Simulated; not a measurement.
A set of 12 reactions (group exchange), with CCSD(T)/CBS values in kJ/mol:

```tsv
reaction	ΔE
`C[SiH](O)[SnH3]` + `C=O` → `O=C[SiH](O)[SnH3]` + CH₄	17.2
`CCS[Si](O)(O)O` + `[F][AlH][Br]` → `C[CH2][Al]([F])[Br]` + `O[Si](O)(O)S`	-41.9
`F/C(=C/Cl)C[SiH3]` + `C=CCl` → `[SiH3]C/C=C/Cl` + `F/C=C/Cl`	19.1
`NB(F)[SiH3]` + `[OH][GeH]([OH])[OH]` → `[OH][Ge]([OH])([OH])[SiH3]` + `NBF`	-38.9
`C[SiH2][SiH](O)F` + `C1=C[SiH2]1` → `C[SiH2]C1=C[SiH2]1` + `O[SiH2]F`	-36.0
`[SiH3][C](=S)[GeH3]` + BH₃ → `BC([SiH3])=S` + GeH₄	-60.7
`NB(F)[SiH3]` + BH₃ → `BB(N)[SiH3]` + H–F	136.2
`C[CH2][SbH2]` + `CCCCCCCS` → `S[CH2][SbH2]` + `CCCCCCCC`	3.3
`[SiH3]/N=C1\C[SiH2]1` + `[AlH2][CH]1C[SiH2]1` → `[AlH2][C@@H]1[SiH2][C@H]1[SiH3]` + `N=C1C[SiH2]1`	18.9
`C=C[SiH](F)[GeH3]` + `C=CBC=C` → `C=CB(C=C)C=C` + `F[SiH2][GeH3]`	-3.9
`F[CH]([GeH3])Br` + `C[SiH3]` → `C[SiH2]C(F)Br` + GeH₄	-16.8
`BCBC` + `NC(F)(S)C=O` → `BCBS` + `CC(N)(F)C=O`	-111.4
```

Isolated molecules relaxed with PBE0-D4/def2-TZVP; ΔE leaves out vibrations. CCSD(T)/CBS is the MP2 limit (def2-TZVPP, def2-QZVPP) plus CCSD(T) − MP2 in def2-TZVPP, frozen cores. This one scheme is used for every species. Double bonds are as drawn, so ΔE can hold a change between cis and trans. Functionals use def2-TZVPP. B3LYP here is the variant with VWN-RPA as its local correlation; programs differ in this. def2 core potentials past Kr. For Br, Ge, Sb, Sn outer-core shells are correlated without core-valence functions, which leaves a few kJ/mol of doubt a bond. Scalar relativity is left out up to krypton. One conformer a species, not always the lowest. Close contacts that the SMILES don't draw, and that count in the energies: S···B 2.10 Å in `BC([SiH3])=S`.

Problem. Give the mean, mean absolute and largest difference (level minus CCSD(T)/CBS, kJ/mol) for: r2SCAN-D4, PBE0-D4, ωB97X-V, PBE, B3LYP, HF/def2-TZVPP, SCS-MP2/def2-TZVPP, CCSD/def2-TZVPP, HF/def2-QZVPP, MP2/def2-QZVPP, SCS-MP2/def2-QZVPP, HF/CBS(def2), MP2/CBS(def2), CCSD/CBS(def2). (Best estimate.)

Solution. The calculation gave: 
```json
{"level": "r2SCAN-D4", "mean": "-1.5", "mean absolute": "5.1", "largest": "-25.5"}
{"level": "PBE0-D4", "mean": "-1.7", "mean absolute": "4.8", "largest": "-21.4"}
{"level": "ωB97X-V", "mean": "1.7", "mean absolute": "3.0", "largest": "8.5"}
{"level": "PBE", "mean": "-2.6", "mean absolute": "7.9", "largest": "-33.4"}
{"level": "B3LYP", "mean": "0.6", "mean absolute": "5.4", "largest": "-11.3"}
{"level": "HF/def2-TZVPP", "mean": "6.1", "mean absolute": "8.9", "largest": "40.5"}
{"level": "SCS-MP2/def2-TZVPP", "mean": "1.7", "mean absolute": "3.7", "largest": "13.7"}
{"level": "CCSD/def2-TZVPP", "mean": "1.1", "mean absolute": "2.5", "largest": "8.8"}
{"level": "HF/def2-QZVPP", "mean": "6.0", "mean absolute": "8.9", "largest": "40.4"}
{"level": "MP2/def2-QZVPP", "mean": "-0.3", "mean absolute": "1.9", "largest": "-9.8"}
{"level": "SCS-MP2/def2-QZVPP", "mean": "1.4", "mean absolute": "3.3", "largest": "10.8"}
{"level": "HF/CBS(def2)", "mean": "5.9", "mean absolute": "8.9", "largest": "40.4"}
{"level": "MP2/CBS(def2)", "mean": "-0.4", "mean absolute": "1.7", "largest": "-9.3"}
{"level": "CCSD/CBS(def2)", "mean": "0.8", "mean absolute": "1.4", "largest": "5.1"}
```

The largest T1 diagnostic in the set is 0.020, for `BC([SiH3])=S` (customary mark 0.02).

CCSD(T)/CBS is a level of theory with its own doubt, and the functionals carry their triple-zeta basis error, so these figures describe this set and don't rank the functionals.

Wall times of runs on species here (2 to 26 atoms): PBE0-D4/def2-TZVPP single point (45 runs), 0.15 to 19 s each on 2 to 6 threads, plus one NVIDIA H100 GPU for 6 of the runs; r2SCAN-D4/def2-TZVPP single point (45 runs), 0.5 to 23 s each on 2 to 6 threads, plus one NVIDIA H100 GPU for 6 of the runs; CCSD(T)/def2-QZVPP single point (8 runs), 0.75 s to 2.8 min each on 2 to 4 threads, plus one NVIDIA H100 GPU for one of the runs; MP2/def2-QZVPP single point (36 runs), 2.8 to 55 s each on 2 to 6 threads, plus one NVIDIA H100 GPU for 7 of the runs; PBE0-D4/def2-TZVP vibrational analysis (27 runs), 1.2 s to 5.5 min each on 2 to 4 threads, plus one NVIDIA H100 GPU for one of the runs; CCSD(T)/def2-TZVPP single point (45 runs), 0.25 s to 16 min each on 2 to 6 threads, plus one NVIDIA H100 GPU for 8 of the runs. They ran on various AMD EPYC, Arm Neoverse and Intel Xeon processors (where recorded). Some hosts and some GPUs were shared, and the program was a development build.
